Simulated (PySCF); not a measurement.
AlI3 (SMILES [I][Al]([I])[I]), singlet, at a GFN2-xTB geometry (such geometries of metal compounds can be far from the true shape) (core potentials on I).

The PySCF input:
```python
from pyscf import gto, scf, dft

mol = gto.Mole()
mol.atom = '''
    Al   -0.00000000   -0.00000000   -0.00000000
    I    -2.05711704   -1.44131268   -0.05276184
    I     0.00659413    2.22306763   -1.17039456
    I     2.05052292   -0.78175495    1.22315640
'''
mol.basis = 'def2-tzvp'
mol.ecp = {'I': 'def2-tzvp'}
mol.verbose = 4
mol.build()

mf = dft.RKS(mol)
mf.xc = 'camb3lyp'
mf = mf.density_fit(auxbasis='def2-universal-jkfit')
mf.kernel()
```

### Question
What does this run give for the total energy, nuclear repulsion energy, HOMO-LUMO gap, Mulliken (on the basis functions themselves) charges in atom order, number of basis functions, dipole moment?

### Answer

- total energy: -1135.7577 Eh
- nuclear repulsion energy: 433.3789 Eh
- HOMO-LUMO gap: 7.56 eV
- Mulliken (on the basis functions themselves) charges in atom order: Al1 0.41, I2 -0.14, I3 -0.14, I4 -0.14
- number of basis functions: 187
- dipole moment: 0.00 D
